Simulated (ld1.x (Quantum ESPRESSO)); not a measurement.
Logarithmic derivatives: copper, TM

ld1.x (Quantum ESPRESSO) 7.5 input, shortened:

```
&input
   title='Cu', zed=29., rel=1, dft='BP', iswitch=3,
   config='[Ar] 3d10 4s1 4p0'
 /
 &inputp
   pseudotype=2, tm=.true., lloc=2,
   nlcc=.false.
 /
3
4S  1  0   1.00   0.00  2.05  2.05  0.0
4P  2  1   0.00   0.00  4.00  4.00  0.0
3D  3  2  10.00   0.00  0.85  0.85  0.0
 &test
   configts(1)='3d10 4s1 4p0'
 /
```

The phase is arctan(r·u′/u) with u = r·R(r), unwrapped; energies in Ry, scanned from -2 to 5 Ry. A pole is an energy at which the radial function vanishes at the test radius. The pseudo phase is shifted by a multiple of π to meet the all-electron one at the reference energy, and phase errors are pseudo minus all-electron; the curves can meet again beyond the range given. Levels narrower than the energy grid can be missing from the lists of poles.

```csv
channel,radius (bohr),reference energy (Ry),"poles, all-electron","poles, pseudo",unbroken range about the reference energy with phases within 0.05 rad,phase error 1 Ry above the reference energy (rad)
s,4.32,-0.35,"-0.18, 2.09","-0.18, 1.55, 2.52",below 0.6,-0.101
p,4.32,-0.06,"0.36, 2.70","0.36, 2.40",below 1.0,-0.029
d,4.32,-0.38,"-0.37, 1.29, 3.88","-0.37, 1.29, 3.89",the whole range,+0.001
```

Note: ghost states, extra bound levels that the all-electron valence spectrum of the same l lacks: s at -593.6 eV, p at -241.5 eV. A true bound ghost makes a file unfit for plane-wave use.

Phases in the d channel:

```csv
E (Ry),all-electron,pseudo
-2.00,1.412,1.412
-1.52,1.391,1.391
-1.04,1.357,1.357
-0.56,1.285,1.285
-0.08,-1.957,-1.957
0.40,-2.821,-2.820
0.88,-4.498,-4.497
1.36,-4.734,-4.733
1.84,-4.891,-4.890
2.32,-5.544,-5.525
2.80,-7.558,-7.552
3.28,-7.763,-7.762
3.76,-7.840,-7.838
4.24,-7.895,-7.894
4.72,-7.963,-7.959
```

Timing: the calculation behind this needed 1.8 s of wall time on one thread (processor not recorded).
